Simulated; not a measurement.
Q: Charge is removed step by step from the 4s1/2 level of the rubidium ion Rb+, starting from [Kr]. Level of theory: Dirac Kohn-Sham, PBEsol, spin-unpolarised, spherical densities, finite nucleus; Fermi nuclear charge, rms radius 4.2036 fm (a radial shooting solver on a logarithmic mesh with Libxc functionals). At the starting occupation the eigenvalue is -37.606 eV. Estimate the energy to remove one whole electron from this level, the eigenvalue at the end, and how far E(n) bends from a straight line.

A: Delta-SCF 44.280 eV; final eigenvalue -51.118 eV; the deviation from the straight line is -1.690 eV at 0.5 electron removed, the largest on the grid computed. Slater's transition state (half an electron removed) gives 44.239 eV. Integrating minus the eigenvalue over the occupation (Janak's theorem) gives 44.280 eV. The mean slope of the eigenvalue, de/dn, is 13.5 eV per electron.

Run times: 5 timed runs behind this took 0.2 to 0.21 s of wall time each (median 0.2 s), on one thread (processor not recorded).
